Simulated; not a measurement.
The numbers below are computed, except where a source is named.
Problem. Ionisation of neutral curium, [Rn] 5f7 6d1 7s2, to Cm+, [Rn] 5f7 7s2, under several functionals. Scalar-relativistic Kohn-Sham, spin-polarised, spherical densities, finite nucleus; open shells are filled with parallel spins first (spin-orbit coupling, left out, can overturn this in heavy ions); a radial shooting solver on a logarithmic mesh with Libxc functionals. Known Delta-SCF values: LDA (Slater exchange, Perdew-Wang correlation) 5.864 eV. What does PBE give, and what is its highest occupied eigenvalue?

Solution. 5.666 eV by Delta-SCF; the 6d eigenvalue is -2.458 eV. NIST: 5.992 eV (measured).

Time and hardware: 18 timed runs behind this needed 0.35 to 0.39 s of wall time each (median 0.38 s), on one thread (processor not recorded).
